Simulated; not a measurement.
Trial structure: H6O2Si3 (intended: SMILES O1[SiH2]O[SiH2][SiH2]1), H10 moved onto Si2.

```xyz
11

O     -1.6814    -0.0756     0.1788
Si    -0.5488     1.2171     0.3834
O      1.0749     0.6517     0.5825
Si     1.2210    -0.6359    -0.5367
Si    -0.8798    -1.1902    -0.8444
H     -0.9288     1.9991     1.5687
H     -0.6118     2.1059    -0.7878
H      1.8249    -0.1577    -1.7892
H      1.9775    -1.7469     0.0588
H     -0.3152     0.3999     1.5828
H     -1.1325    -2.5675    -0.3967
```
Charge 0, spin multiplicity 1.

Level of theory: PBE0/def2-TZVP, restricted as run.

After 33 energy evaluations the energy has fallen by 83.0 kcal/mol and it rearranges, SMILES O=[SiH][SiH2]O[SiH3]. Against the start: No longer counted as bonds: O1–Si2 (1.73 → 3.59 Å). The end point (Cs): minimum.

Final geometry:
```xyz
11

O     -2.1212    -1.1593    -0.1521
Si    -0.2726     1.7213     0.9374
O      0.8605     0.7627     0.2147
Si     1.1697    -0.6270    -0.5633
Si    -0.8695    -1.8011    -0.7405
H      0.4460     2.9313     1.4084
H     -1.3129     2.1085    -0.0440
H      1.7143    -0.3665    -1.9227
H      2.1548    -1.4496     0.1885
H     -0.8740     1.0158     2.0932
H     -0.8949    -3.1362    -1.4192
```

Another start of this set ends 62.7 kcal/mol lower at this level (the intended structure, SMILES O1[SiH2]O[SiH2][SiH2]1; C2v). Bonds are judged by distance (1.2 times the sum of covalent radii, 1.32 for bridging hydrogen, 1.5 where pieces are held stiffly; atoms across a flat four-ring of two O, N, S or halogen bridges, and doubly bridged s-block atoms, are not joined).
